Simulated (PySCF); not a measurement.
No⁹³⁺ (nobelium, charge +93) across methods

[He] 2s2 2p5, 2P determinant. Calculation: PySCF 2.14, in an uncontracted even-tempered set (17 s from 87 bohr⁻², ratio 2.2; 10 p from 110 bohr⁻², ratio 2.2; 5 d from 430 bohr⁻², ratio 2.4; 5 f from 650 bohr⁻², ratio 2.4; 4 g from 970 bohr⁻², ratio 2.4); the non-relativistic Hamiltonian (point nucleus).

```
method   E (hartree)  mean ε 2s β (eV)  mean ε 2p α (eV)  mean ε 2p β (eV)  Σ⟨r²⟩ (bohr²)   ⟨S²⟩
  PBE0     -18790.24          -31689.4          -31275.2          -31234.9        0.02481  0.750
   UHF  -18790.97631          -31856.7          -31446.1          -31399.3        0.02480  0.750
 TPSSh     -18791.32          -31665.2          -31244.5          -31207.3        0.02481  0.750
r2SCAN     -18791.31          -31659.9          -31246.3          -31205.7        0.02481  0.750
   LDA     -18778.97          -31619.7          -31208.7          -31167.0        0.02483  0.750
 M06-L     -18791.41          -31657.8          -31248.9          -31204.3        0.02480  0.750
   PBE     -18789.87          -31632.9          -31217.6          -31179.5        0.02482  0.750
```

A non-relativistic calculation at this Z misses sizeable relativistic shifts. Spin-orbit coupling, absent here, splits the open shell strongly.
